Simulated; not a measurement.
Results of a calculation; reference values are marked as such.
Task: These are the eigenvalues of the occupied orbitals of an atom or ion with whole-number occupations (hartree). Level of theory: Dirac Kohn-Sham, LB94 model potential, spin-unpolarised, spherical densities, finite nucleus; Fermi nuclear charge, rms radius of each element as measured or else 0.836 A^(1/3) + 0.57 fm (a radial shooting solver on a logarithmic mesh with Libxc functionals).

1s1/2: -4174.115
2s1/2: -795.3227
2p1/2: -768.7936
2p3/2: -634.5640
3s1/2: -216.4848
3p1/2: -204.1406
3p3/2: -173.2755
3d3/2: -153.2304
3d5/2: -146.9108
4s1/2: -70.47850
4p1/2: -64.89009
4p3/2: -56.84406
4d3/2: -47.77796
4d5/2: -46.27565
4f5/2: -34.38352
4f7/2: -33.98489
5s1/2: -30.75628
5p1/2: -28.45383
5p3/2: -26.13487

Which element is it, and in what charge state? The configuration may be excited. Open shells, if any, fill j = l - 1/2 first.

Result: Z = 91, protactinium, charge +24: Pa24+ in [Kr] 4d10 4f14 5s2 5p5. The list shows which subshells hold electrons but not how many an open one holds; the 1s level, -4174.1 hartree, gives Z - s = 91.4 by -(Z - s)^2/2, which with screening and relativity narrows Z to a few neighbours, and the depths of the outer levels then fix element, charge and occupations together.

Cost: the calculation behind this took 0.15 s on one thread (processor not recorded).
